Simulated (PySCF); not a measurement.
C2H2BF, SMILES C(BF)#C.

Geometry: PBE-D3(BJ)/def2-SVP.

Vertical ionisation energy (IE) and electron affinity (EA) in eV. Rows of orbital energies are one-electron estimates. Where ΔSCF, EOM or ADC give a negative EA the extra electron is unbound and the value depends on the basis.

```
level                                            IE     EA
--------------------------------------------  -----  -----
−ε(HOMO), −ε(LUMO), ωB97X/def2-TZVPD (PySCF)  10.98  -0.22
ADC(2)/aug-cc-pVDZ (PySCF)                    11.06  -0.68
```

Computed lowest 1s main lines (those of the lightest heavy element) from CVS-ADC(2)-x/aug-cc-pVDZ (PySCF, non-relativistic), with pole strengths:
200.5 eV (1.50).

Question: Beyond the first one, list the lowest photoelectron lines from ADC(2)/aug-cc-pVDZ in PySCF with their pole strengths (two spins summed). (An estimate is asked for; the answer gives what the named calculation found.)

Answer: 11.38 eV (1.78), 12.27 eV (1.76), 14.96 eV (1.74), 15.77 eV (1.77), 15.93 eV (1.72).
